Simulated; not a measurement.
`C[CH2][In]([F])[SH]`, charge 0, multiplicity 1.

Give a relaxed structure at PBE0-D4/def2-TZVP. (Estimate.)

Computed: 
```xyz
11

C     1.318    0.131   -0.755
C     0.708    0.510    0.585
In   -1.333   -0.098    0.843
F    -2.206    0.339    2.542
S    -2.896   -1.253   -0.523
H     2.357    0.471   -0.819
H     0.781    0.581   -1.592
H     1.322   -0.950   -0.913
H     1.255    0.067    1.421
H     0.716    1.591    0.745
H    -2.021   -1.389   -1.535
```
Point group Cs.
This is one stationary point; other conformers may exist.

Wall-clock times of runs on this molecule (11 atoms): PBE0-D4/def2-TZVP relaxation, 4.1 min; PBE0-D4/def2-TZVP vibrational analysis, 6.2 min. They ran on 4 threads (processor not recorded). The program was a development build.
